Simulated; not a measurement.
Results of a calculation; reference values are marked as such.
Ni IX, configuration [Ne] 3s2 3p5 3d2 4p1 (not the ground configuration). Level of theory: scalar-relativistic Kohn-Sham, XLYP, spin-polarised, spherical densities, finite nucleus; open shells are filled with parallel spins first; Fermi nuclear charge, rms radius 3.7757 fm (a radial shooting solver on a logarithmic mesh with Libxc functionals).

Local quantities along the radius. ELF = 1/(1 + alpha^2) is the electron localisation function; alpha = (tau - tau_W)/tau_unif compares the Pauli kinetic energy density with that of the uniform gas (summed over spins). tau is taken from the large components.

r (bohr)    ELF    alpha
0.003821  1.000  0.01846
0.004897  1.000  0.01977
0.006326  1.000  0.02185
0.008106  0.999  0.02491
0.01047   0.999  0.02981
0.01342   0.999  0.03740
0.01733   0.997  0.05068
0.02239   0.994  0.07501
0.02869   0.985   0.1216
0.03706   0.951   0.2261
0.0475    0.826   0.4589
0.06135   0.518   0.9643
0.07862   0.299    1.531
0.1016    0.349    1.366
0.1301    0.609   0.8019
0.1681    0.800   0.4995
0.2172    0.812   0.4808
0.2783    0.545   0.9131
0.3595    0.177    2.157
0.4606    0.356    1.345
0.595     0.761   0.5605
0.7625    0.791   0.5133
0.985     0.473    1.056
1.262     0.120    2.709
1.63      0.215    1.910
2.106     0.308    1.499
2.699     0.094    3.113
3.486     0.004    15.27
4.468     0.000    172.3

On this mesh the ELF has minima near r = 0.089, 0.36, 1.3 bohr, which separate the shells, and maxima near 0.19 (0.83), 0.68 (0.81), 1.9 (0.31).

The calculation behind this needed 0.22 s of wall time on one thread (processor not recorded).
